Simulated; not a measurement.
Reaction: GeH4S (SMILES [SH][GeH3]) → GeH3S (SMILES [S][GeH3], doublet) + H (doublet) (the H-S bond breaks)
Each species at its own B3LYP-D3(BJ)/def2-TZVP minimum.

Total energies in hartree. Open shells are spin-unrestricted; no spin-orbit coupling. Correlated methods leave the cores frozen (noble-gas shells, and filled d and f shells in the p block). No relativity. For partners of very few electrons the exact lower level stands in for a higher one.

```csv
species,HF/def2-TZVPP,CCSD(T)/def2-TZVPP,HF/def2-QZVPP,CCSD(T)/def2-QZVPP,CCSDT(Q)/def2-TZVPP
1: GeH4S (SMILES [SH][GeH3]),-2475.25658,-2475.61719,-2475.31045,-2475.69344,-2475.61895
"2: GeH3S (SMILES [S][GeH3], doublet)",-2474.64945,-2474.96980,-2474.70317,-2475.04401,-2474.97171
3: H (doublet),-0.49981,-0.49981,-0.49998,-0.49998,-0.49981
```

Question: Work out the bond dissociation energy (electronic) in kcal/mol: take Hartree-Fock from def2-QZVPP, extrapolate the CCSD(T) correlation energy as X^-3 (X = 3, 4), and add CCSDT(Q) - CCSD(T) in def2-TZVPP. 1 hartree = 627.51 kcal/mol.

Answer: 
Species 1: correlation (64·(-0.38299) - 27·(-0.36061))/37 = -0.39932; step -0.00176; E1 = -2475.31045 + (-0.39932) + (-0.00176) = -2475.71153
Species 2: correlation (64·(-0.34084) - 27·(-0.32035))/37 = -0.35579; step -0.00191; E2 = -2474.70317 + (-0.35579) + (-0.00191) = -2475.06087
Species 3: correlation (64·(0.00000) - 27·(0.00000))/37 = 0.00000; step +0.00000; E3 = -0.49998 + (0.00000) + (+0.00000) = -0.49998
-1·E1 +1·E2 +1·E3 = 0.15068 hartree = 94.6 kcal/mol.
